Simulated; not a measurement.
Rg, configuration [Rn] 5f14 6d9 7s1 6f1 (a chosen configuration; the ground configuration is not known).

Method: Dirac Kohn-Sham, BP86, spin-unpolarised, spherical densities, point nucleus; open shells are shared between the two j in proportion to 2j + 1; computed with a radial shooting solver on a logarithmic mesh with Libxc functionals.

Energy parts (eV):
| part | energy |
|---|---|
| total | -1261253.37 |
| kinetic | 1824553.76 |
| electron-nucleus | -3516520.66 |
| Hartree | 449680.31 |
| exchange-correlation | -18966.78 |

Orbitals (lengths in bohr, moments of r in powers of bohr):
| orbital | occ. | eigenvalue (eV) | <r^2> | small-component weight |
|---|---|---|---|---|
| 1s1/2 | 2 | -188187.7 | 0.0001432 | 2.04e-01 |
| 2s1/2 | 2 | -38075.53 | 0.002042 | 5.02e-02 |
| 2p1/2 | 2 | -36856.95 | 0.001331 | 5.03e-02 |
| 2p3/2 | 4 | -26497.66 | 0.002485 | 3.81e-02 |
| 3s1/2 | 2 | -10165.11 | 0.01353 | 1.76e-02 |
| 3p1/2 | 2 | -9627.653 | 0.01190 | 1.75e-02 |
| 3p3/2 | 4 | -7127.110 | 0.01790 | 1.39e-02 |
| 3d3/2 | 4 | -6374.193 | 0.01311 | 1.38e-02 |
| 3d5/2 | 6 | -5944.952 | 0.01463 | 1.30e-02 |
| 4s1/2 | 2 | -2886.648 | 0.06101 | 6.82e-03 |
| 4p1/2 | 2 | -2635.394 | 0.05957 | 6.70e-03 |
| 4p3/2 | 4 | -1926.004 | 0.08386 | 5.30e-03 |
| 4d3/2 | 4 | -1561.122 | 0.07974 | 5.07e-03 |
| 4d5/2 | 6 | -1446.251 | 0.08664 | 4.78e-03 |
| 4f5/2 | 6 | -967.1711 | 0.07450 | 4.43e-03 |
| 4f7/2 | 8 | -933.5251 | 0.07753 | 4.31e-03 |
| 5s1/2 | 2 | -742.5673 | 0.2373 | 2.56e-03 |
| 5p1/2 | 2 | -633.3387 | 0.2480 | 2.44e-03 |
| 5p3/2 | 4 | -432.1206 | 0.3462 | 1.87e-03 |
| 5d3/2 | 4 | -280.4347 | 0.3931 | 1.63e-03 |
| 5d5/2 | 6 | -252.0085 | 0.4282 | 1.52e-03 |
| 6s1/2 | 2 | -135.3259 | 1.005 | 7.44e-04 |
| 6p1/2 | 2 | -97.3127 | 1.166 | 6.43e-04 |
| 5f5/2 | 6 | -74.3892 | 0.6100 | 1.08e-03 |
| 5f7/2 | 8 | -68.5703 | 0.6409 | 1.04e-03 |
| 6p3/2 | 4 | -56.9258 | 1.786 | 4.24e-04 |
| 6d3/2 | 3.6 | -16.3906 | 3.320 | 2.32e-04 |
| 7s1/2 | 1 | -15.6611 | 6.443 | 1.13e-04 |
| 6d5/2 | 5.4 | -13.4456 | 3.885 | 1.98e-04 |
| 6f5/2 | 0.428571 | -0.4895 | 308.6 | 8.91e-07 |
| 6f7/2 | 0.571429 | -0.4895 | 308.6 | 8.91e-07 |

The highest occupied level is 6f7/2 at -0.489 eV. Summed over all electrons, <r^2> = 377.5 bohr^2, which gives a Langevin (diamagnetic) susceptibility term of -299 x 10^-6 cm^3/mol. The density falls to 0.001 e/bohr^3 at r = 4.06 bohr.

The run behind this took 0.59 s (wall time) on one thread of Arm Neoverse V2. The host was shared with other jobs, which can slow a run.
